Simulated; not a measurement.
A set of 12 reactions (ligand exchange), with CCSD(T)/CBS values in kJ/mol:

```csv
reaction,ΔE
`O=C[BH][GeH3]` + `CSS` → `CS[S][GeH3]` + `BC=O`,-46.7
`O[SiH](F)[SiH2][SiH3]` + H–F → `O[SiH](F)F` + `[SiH3][SiH3]`,-167.5
`C/C(Cl)=C(\F)[SiH3]` + `O[Si]O[SiH3]` → `[SiH3]O[Si]O[SiH3]` + `C/C(Cl)=C/F`,-97.1
`[NH]=[Mo](=[NH])([Cl])[Cl]` + H–F → `[NH]=[Mo](=[NH])([F])[Cl]` + HCl,23.5
`C[N](C)[Ti]1234([CH3])([NH2])[C@@H]5[C@H]1[C@H]2[C@@]3(C)[C@@H]54` + NH₃ → `C[N](C)[Ti]1234([NH2])([NH2])[C@@H]5[C@H]1[C@H]2[C@@]3(C)[C@@H]54` + CH₄,-100.2
`[CH3][Sn]([F])([F])[SiH3]` + HBr → `[CH3][Sn]([F])([F])[Br]` + SiH₄,-74.6
`[CH3][Al]([CH3])[NH2]` + HCl → `[CH3][Al]([NH2])[Cl]` + CH₄,-179.6
`[CH3][Ge]([F])([F])[SiH3]` + H–F → `[F][Ge]([F])([F])[SiH3]` + CH₄,-72.3
`[BH2][AlH][SbH2]` + H–F → `[F][AlH][SbH2]` + BH₃,-206.4
`F[SiH2][GeH2][SiH3]` + NH₃ → `[NH2][GeH2][SiH2]F` + SiH₄,33.8
`[SiH3][SiH2][NH][GeH3]` + `OCBCl` → `ClBC[O][GeH3]` + `N[SiH2][SiH3]`,-2.3
`N[SiH2]CBCl` + `[CH3][Al]([CH3])[OH]` → `[CH3][Al]([CH3])[O]BCl` + `C[SiH2]N`,-137.4
```

Calculated with an electronic-structure code (gas phase, PBE0-D4/def2-TZVP geometries, no zero-point term in ΔE). CCSD(T)/CBS adds triple-zeta CCSD(T) − MP2 to the extrapolated MP2 energy (def2 sets, frozen cores). This one scheme is used for every species. Double bonds are as drawn, so ΔE can hold a change between cis and trans. Functionals use def2-TZVPP. B3LYP here is the variant with VWN-RPA as its local correlation; programs differ in this. Elements past krypton have def2 core potentials. For Br, Ge, Mo, Sb, Sn, Ti outer-core shells are correlated without core-valence functions, which leaves a few kJ/mol of doubt a bond. Scalar relativity is left out up to krypton. One conformer a species, not always the lowest. Close contacts that the SMILES don't draw, and that count in the energies: Cl···Al 2.55 Å in `[CH3][Al]([CH3])[O]BCl`.

Task: Give the mean, mean absolute and largest difference (level minus CCSD(T)/CBS, kJ/mol) for: PBE-D4, r2SCAN-D4, PBE0-D4, B3LYP-D4, ωB97M-V, B2PLYP, PBE, PBE0, B3LYP, MP2/def2-TZVPP, CCSD(T)/def2-TZVPP, MP2/def2-QZVPP, SCS-MP2/def2-QZVPP, CCSD/CBS(def2). (An estimate is asked.)

Result: The calculation gave: 
| level | mean | mean absolute | largest |
| --- | --- | --- | --- |
| PBE-D4 | 6.3 | 10.2 | 24.6 |
| r2SCAN-D4 | -3.0 | 4.9 | -17.5 |
| PBE0-D4 | 4.5 | 6.1 | 16.1 |
| B3LYP-D4 | -3.4 | 4.3 | -13.5 |
| ωB97M-V | -3.3 | 4.8 | -16.3 |
| B2PLYP | -6.1 | 6.2 | -15.3 |
| PBE | 4.8 | 10.0 | -18.9 |
| PBE0 | 3.0 | 5.9 | 12.6 |
| B3LYP | -5.9 | 7.5 | -20.7 |
| MP2/def2-TZVPP | -1.9 | 5.0 | 17.5 |
| CCSD(T)/def2-TZVPP | -1.3 | 2.5 | -5.2 |
| MP2/def2-QZVPP | -1.6 | 5.2 | 20.3 |
| SCS-MP2/def2-QZVPP | -5.2 | 7.1 | -13.7 |
| CCSD/CBS(def2) | -1.2 | 2.4 | -5.2 |

The largest T1 diagnostic in the set is 0.021, for `C[N](C)[Ti]1234([NH2])([NH2])[C@@H]5[C@H]1[C@H]2[C@@]3(C)[C@@H]54` (customary mark 0.02).

CCSD(T)/CBS is a level of theory with its own doubt, and the functionals carry their triple-zeta basis error, so these figures describe this set and don't rank the functionals.

Wall-clock times of runs on species here (2 to 30 atoms): PBE-D4/def2-TZVPP single point (40 runs), 0.2 to 6 s each on 2 to 11 threads, plus one NVIDIA H100 GPU for 4 of the runs; B3LYP-D4/def2-TZVPP single point (40 runs), 0.25 to 11 s each on 2 to 11 threads, plus one NVIDIA H100 GPU for 4 of the runs; B97M-V/def2-TZVPP single point (31 runs), 0.45 to 21 s each on 2 to 11 threads, plus one NVIDIA H100 GPU for 2 of the runs; wB97M-V/def2-TZVPP single point (40 runs), 0.55 to 25 s each on 2 to 11 threads, plus one NVIDIA H100 GPU for 4 of the runs; PBE0-D4/def2-TZVP relaxation (40 runs), 0.65 s to 2.2 min each on 2 to 11 threads, plus one NVIDIA H100 GPU for 7 of the runs; PBE0-D4/def2-TZVP vibrational analysis (28 runs), 1.2 s to 4.7 min each on 2 to 4 threads. They ran on various AMD EPYC, Arm Neoverse and Intel Xeon processors (where recorded). Some hosts and some GPUs were shared, and the program was a development build.
